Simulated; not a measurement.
Values are calculated unless marked as measured or tabulated.
Hf IV, 69 electrons, occupied as [Xe] 4f14 5d1.

Level of theory: non-relativistic Kohn-Sham, exchange-only B88, spin-polarised, spherical densities, point nucleus; open shells are filled with parallel spins first (spin-orbit coupling, left out, can overturn this in heavy ions); relativity is left out, which matters for an element this heavy (a radial shooting solver on a logarithmic mesh with Libxc functionals).

Energy parts (eV):
total: -389679.18
kinetic: 389679.18
electron-nucleus: -926316.14
Hartree: 154831.89
exchange: -7874.12

Orbitals (lengths in bohr, moments of r in powers of bohr):
orbital,occ.,eigenvalue (eV),<r^4>,<1/r>,<r^2>
1s down,1,-60233.26,8.831e-07,71.46,0.0005918
1s up,1,-60233.26,8.831e-07,71.46,0.0005918
2s up,1,-9856.237,0.0001449,16.73,0.009290
2s down,1,-9856.192,0.0001449,16.73,0.009290
2p up,3,-9436.440,0.00009142,16.76,0.006876
2p down,3,-9436.407,0.00009142,16.76,0.006876
3s up,1,-2245.494,0.005117,6.412,0.05858
3s down,1,-2245.490,0.005117,6.412,0.05858
3p up,3,-2052.275,0.004587,6.361,0.05429
3p down,3,-2052.270,0.004587,6.361,0.05429
3d up,5,-1692.000,0.003151,6.280,0.04241
3d down,5,-1691.978,0.003151,6.280,0.04241
4s up,1,-458.6079,0.1230,2.752,0.2911
4s down,1,-458.5844,0.1230,2.752,0.2911
4p up,3,-378.9785,0.1375,2.658,0.3034
4p down,3,-378.9528,0.1374,2.658,0.3033
4d up,5,-234.4863,0.1822,2.454,0.3351
4d down,5,-234.4507,0.1820,2.454,0.3350
5s up,1,-81.2247,4.340,1.060,1.715
5s down,1,-80.6059,4.275,1.064,1.703
5p up,3,-59.1585,6.984,0.9438,2.137
5p down,3,-58.4071,6.854,0.9489,2.118
4f up,7,-48.9773,0.7328,1.969,0.5404
4f down,7,-48.8660,0.7114,1.973,0.5351
5d up,1,-27.3580,30.96,0.6622,4.290
5d down,0,-26.3244,31.00,0.6661,4.272
6s up,0,-23.7486,139.6,0.4256,9.916
6s down,0,-22.7521,146.0,0.4209,10.11
6p up,0,-18.6276,251.7,0.3686,13.28

The highest occupied level is 5d up at -27.358 eV. The density falls to 0.001 e/bohr^3 at r = 3.30 bohr. For comparison, the ionisation energy in NIST's Atomic Spectra Database is 33.37 eV (semi-empirical). In exact Kohn-Sham theory the highest level is minus the ionisation energy, but local and semilocal functionals leave it too shallow, through self-interaction and a potential that decays too fast; potentials with the right tail come closer. Virial ratio -V/T = 2.00000. The electron density at the nucleus is 2.669e+05 e/bohr^3. The spin density at the nucleus is -1.103 e/bohr^3 (1s -0.002, 2s -0.041, 3s -0.010, 4s 0.040, 5s -1.090). Summed over all electrons, <r^2> = 34.68 bohr^2, which gives a Langevin (diamagnetic) susceptibility term of -27.5 x 10^-6 cm^3/mol.

Run time: the run behind this took 0.22 s of wall time on one thread (processor not recorded).
